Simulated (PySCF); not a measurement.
**TDDFT excited states: CH3F3Si**

SiMeF3, CH3F3Si.
SMILES: `C[Si](F)(F)F`

The calculation used TDDFT CAM-B3LYP/def2-SVPD, vertical, gas phase, core orbitals frozen in the response in PySCF. Geometry: PBE0-D3(BJ)/def2-SVP; no solvent, vibrations or thermal averaging.

```
state  E (eV)  λ (nm)       f  symmetry  main configurations (H = HOMO, L = LUMO)
   S1    9.63   128.7   0.167        A1                                 H→L (96%)
   S2   10.85   114.3   0.055         E             H-2/H-1→L (≥68%), H→L+2 (18%)
   S3   10.85   114.2   0.055         E             H-2/H-1→L (≥69%), H→L+3 (17%)
   S4   11.01   112.6  0.0001         –             H→L+2 (59%), H-2/H-1→L (≥18%)
   S5   11.02   112.5  0.0002         –             H→L+3 (60%), H-2/H-1→L (≥16%)
   S6   11.03   112.5  0.0000         –                 H-3→L (83%), H-3→L+1 (8%)
   S7   11.23   110.4   0.012        A1                               H→L+1 (91%)
   S8   11.65   106.4  0.0082         E     H→L+4 (58%), H→L+5 (13%), H-4→L (11%)
   S9   11.66   106.4  0.0077         E     H→L+5 (59%), H→L+4 (13%), H-5→L (11%)
```

Triplets (Tamm–Dancoff): T1 9.22 eV, H→L (92%); T2 10.18 eV, H→L+2 (60%), H→L+4 (11%); T3 10.18 eV, H→L+3 (59%), H→L+5 (11%).

The lowest singlet lies at 9.63 eV (129 nm, vacuum ultraviolet) and is strong; its leading configuration is HOMO→LUMO (96%). The lowest level is also the most intense of those listed (f = 0.167). S2/S3, S4/S5/S6 and S8/S9 lie within about 0.01 eV of each other in each set; the point group C3v has degenerate representations, and within a degenerate level the listed configurations can mix freely. Löwdin shares by element: HOMO carbon 40%, silicon 18%, fluorine 18% or more (atoms not listed hold the other 23%); LUMO silicon 43%, carbon 20%, hydrogen 14% or more (atoms not listed hold the other 23%). The oscillator strengths of these states sum to 0.305; summed over the whole spectrum of an exact calculation they would give the number of electrons, 50 (Thomas–Reiche–Kuhn). The listed states span 2.03 eV, and the widest gap between neighbours is 1.22 eV (S1 to S2). Orbital energies (eV): HOMO-3 -13.67, HOMO-2 -13.50, HOMO-1 -13.50, HOMO -12.13, LUMO 0.70, LUMO+1 2.04, LUMO+2 2.57. Symmetry labels in C3v follow from the direction of the transition dipole and are given only for states with f of 0.002 or more. Orbitals of the list HOMO-3 to LUMO+2 that lie within 0.01 eV of each other are written together with a slash and their weights summed (≥ marks a lower bound); for degenerate orbitals outside that list single weights are arbitrary. Only the lowest 10 singlets were computed, as vertical energies without vibronic structure. The highest level found (11.68 eV, f 0.154 so far) is left out, since the window may have cut off a degenerate partner.

On an Arm Neoverse V1 with one thread, on a shared host, this took 17 s.
